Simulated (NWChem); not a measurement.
```
                   SMILES   formula  geometry optimised at
-  ----------------------  --------  ---------------------
A  [In]([OH])([CH]=C)[OH]  C2H5InO2          PBE0/def2-SVP
B     [NH2][Zr]([OH])=[S]   ZrNH3SO          PBE0/def2-SVP
C            I[Si](O)(O)O   SiH3O3I          PBE0/def2-SVP
D     [PH2][In]([OH])[OH]   InPH4O2          PBE0/def2-SVP
```

Rank by dipole moment, lowest first, as NWChem gives it at TPSS/3-21G, non-relativistic. Flexible species stand in one conformer each, which need not be the lowest.

C (0.17 D), D (1.96 D), A (2.25 D), B (5.51 D)
